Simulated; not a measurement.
GaEt3 (C6H15Ga), relaxed as a singlet with RKS PBE-D4/def2-SVP, starting from the GFN2-xTB geometry. Force threshold 0.02 eV/Å.

Another isomer (singlet) lies 0.38 eV lower at PBE0-D4/def2-TZVP; other spin states weren't run for this one.

Start:

```xyz
22

C     0.089   -1.977   -0.119
C    -0.119   -2.644   -1.486
C    -1.912    1.005   -0.036
C    -2.271    1.153    1.449
C     1.650    1.227   -0.597
C     2.533    1.285    0.657
Ga   -0.060    0.090   -0.268
H    -0.660   -2.364    0.584
H     1.072   -2.266    0.274
H    -0.049   -3.730   -1.410
H    -1.101   -2.394   -1.891
H     0.635   -2.304   -2.199
H    -2.693    0.417   -0.534
H    -1.910    1.995   -0.508
H    -3.251    1.616    1.574
H    -2.291    0.178    1.940
H    -1.535    1.773    1.964
H     1.375    2.245   -0.897
H     2.235    0.800   -1.422
H     3.446    1.852    0.469
H     2.001    1.761    1.482
H     2.816    0.280    0.975
```

```tsv
step	energy (eV)	largest force component (eV/Å)	SCF passes
1	-58816.3021	0.823	19
2	-58816.4893	0.407	19
3	-58816.5084	0.081	19
4	-58816.5097	0.024	20
5	-58816.5102	0.016	20
6	-58816.5115	0.025	18
7	-58816.5121	0.089	18
8	-58816.5134	0.058	20
9	-58816.5165	0.082	18
10 (rejected)	-58816.5163	0.229	18
11	-58816.5193	0.073	18
13 (rejected)	-58816.5208	0.225	18
15	-58816.5268	0.039	18
17	-58816.5311	0.188	18
19	-58816.5386	0.095	18
21	-58816.5423	0.075	18
23	-58816.5478	0.182	18
25	-58816.5566	0.070	18
27	-58816.5664	0.108	19
29	-58816.5753	0.176	17
31	-58816.5803	0.019	19
33 (rejected)	-58816.5810	0.067	18
34	-58816.5816	0.014	19
```

Force components are those of the run's own axes.

End:

Cartesian coordinates in Å:
```
C 0.315 -1.564 0.308
C -0.501 -2.449 -0.648
C -1.732 1.154 -0.217
C -2.794 0.528 0.698
C 1.710 1.599 -0.152
C 3.075 0.923 0.010
Ga 0.113 0.404 -0.012
H -0.007 -1.746 1.359
H 1.392 -1.834 0.275
H -0.407 -3.531 -0.408
H -1.584 -2.207 -0.618
H -0.178 -2.329 -1.704
H -2.009 0.999 -1.286
H -1.694 2.257 -0.085
H -3.812 0.934 0.510
H -2.858 -0.573 0.567
H -2.575 0.705 1.772
H 1.573 2.410 0.600
H 1.636 2.120 -1.134
H 3.921 1.638 -0.084
H 3.178 0.431 1.000
H 3.237 0.131 -0.751
```

By distances, no bond broke or formed. The bond that changes most is C5–Ga7, from 2.08 to 2.00 Å (atoms count from 1).

The force fell under the threshold at step 5, but the optimiser went on and released 0.071 eV more. No frequencies were taken in this run, so the end may be a saddle point.

It took 65 s on 4 threads of Arm Neoverse V2 on a shared host.
